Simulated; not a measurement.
All-electron atom: Nb3+ in [Ar] 3d10 4s2 4p5 4d2 5p1 (not the ground configuration). Method: scalar-relativistic Kohn-Sham, PBE, spin-polarised, spherical densities, finite nucleus; open shells are filled with parallel spins first (spin-orbit coupling, left out, can overturn this in heavy ions); Fermi nuclear charge, rms radius 4.324 fm; computed with a radial shooting solver on a logarithmic mesh with Libxc functionals.

Normalised radial functions P(r) = r R(r), r in bohr:

r	4p up	4d up	5p up
0.003334	0.0039	0.0000	0.0017
0.004412	0.0065	0.0000	0.0028
0.005884	0.0109	0.0001	0.0046
0.007848	0.0182	0.0002	0.0077
0.01038	0.0295	0.0005	0.0126
0.01385	0.0480	0.0012	0.0204
0.01832	0.0753	0.0025	0.0320
0.02444	0.1160	0.0054	0.0494
0.0326	0.1714	0.0115	0.0729
0.04313	0.2365	0.0231	0.1005
0.05753	0.3029	0.0455	0.1286
0.07612	0.3407	0.0835	0.1444
0.1015	0.3102	0.1457	0.1309
0.1354	0.1671	0.2326	0.0692
0.1792	-0.0840	0.3285	-0.0382
0.2389	-0.3773	0.4029	-0.1620
0.3187	-0.5347	0.3954	-0.2236
0.4217	-0.3927	0.2568	-0.1518
0.5624	0.0719	-0.0301	0.0582
0.7442	0.6295	-0.3888	0.2853
0.9925	0.9923	-0.7151	0.3612
1.324	0.9450	-0.8546	0.1541
1.752	0.6109	-0.7556	-0.2434
2.336	0.2584	-0.4973	-0.5966
3.116	0.0673	-0.2345	-0.6579
4.123	0.0100	-0.0741	-0.4383
5.499	0.0006	-0.0130	-0.1708
7.275	0.0000	-0.0011	-0.0359
9.704	0.0000	0.0000	-0.0031

4p up: eigenvalue -72.490 eV, 2 radial nodes at r = 0.165, 0.542 bohr, <r> = 1.25 bohr, 90 % of the charge inside 1.83 bohr. 4d up: eigenvalue -37.040 eV, 1 radial node at r = 0.548 bohr, <r> = 1.61 bohr, 90 % of the charge inside 2.46 bohr. 5p up: eigenvalue -22.853 eV, 3 radial nodes at r = 0.164, 0.525, 1.49 bohr, <r> = 3.07 bohr, 90 % of the charge inside 4.38 bohr.

Time and hardware: the run behind this took 0.2 s on one thread (processor not recorded).
